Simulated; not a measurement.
Dispersion coefficients C6 (hartree bohr^6) between ground-configuration atoms and ions, from the Casimir-Polder integral (3/pi) of alpha_A(iw) alpha_B(iw). Method: scalar-relativistic Kohn-Sham, LDA (Slater exchange, Perdew-Wang correlation), spin-unpolarised, spherical densities, finite nucleus; Fermi nuclear charge, rms radius of each element as measured or else 0.836 A^(1/3) + 0.57 fm; computed with a radial shooting solver on a logarithmic mesh with Libxc functionals. Response by self-consistent Sternheimer equations with the Hartree and adiabatic LDA kernel, the relativistic mass of each level held fixed and spin-orbit coupling left out. For heavy and open-shell atoms this level of theory can miss by tens of per cent.

C6,Db2+,Ni,Sg3+,Pd+,Nb3+,V
Db2+,185.5,,,,,
Ni,237.8,341.1,,,,
Sg3+,113.4,134.1,73.08,,,
Pd+,117.6,144.1,73.92,75.94,,
Nb3+,67.81,79.35,43.91,44.49,26.50,
V,350.6,526.4,191.8,208.5,112.8,830.0

Static polarisabilities (bohr^3): Db2+ ([Rn] 5f14 6d2 7s1) 22.96, Ni ([Ar] 3d8 4s2) 43.60, Sg3+ ([Rn] 5f14 6d3) 10.81, Pd+ ([Kr] 4d9) 12.32, Nb3+ ([Kr] 4d2) 6.103, V ([Ar] 3d3 4s2) 79.32. The combination rule 2 Ca Cb / ((alpha_b/alpha_a) Ca + (alpha_a/alpha_b) Cb) gives 349.5 for Db2+-V, against 350.6 from the integral.

Run times: 6 timed runs behind this took 0.43 to 4.9 s of wall time each (median 0.56 s), on one thread (processor not recorded).
